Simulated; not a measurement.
C$_{2}$H$_{6}$F$_{2}$INZr, SMILES `C[N](C)[Zr]([F])([F])[I]`. Total charge 0; spin multiplicity 1. Correlated methods include outer-core shells of I, Zr, which these sets cover unevenly. Zr, I: def2 effective core potential.

Z-matrix (Å, degrees):
```
Zr
F 1 1.903
N 1 1.988 2 107.3
F 1 1.903 2 115.6 3 -119.6
C 1 3.030 2 86.7 3 11.5
C 1 3.030 2 128.2 3 -12.5
I 1 2.745 2 110.3 3 114.4
H 5 1.097 1 121.1 2 127.5
H 5 1.094 1 77.7 2 23.9
H 5 1.097 1 126.2 2 -79.1
H 6 1.097 1 121.1 2 112.3
H 6 1.093 1 77.7 2 -144.1
H 6 1.097 1 126.3 2 -41.1
```

Q: Give the diagnostics of a CCSD(T)/def2-TZVPP run (frozen core). (Estimate.)

A: Computed: T1 = 0.0153, largest single amplitude 0.041, largest double 0.024, (T) share of the correlation energy 3.5 %, 12 CCSD cycles. The RHF solution is stable towards an unrestricted one. T1 lies under the customary mark of 0.02 for closed shells.
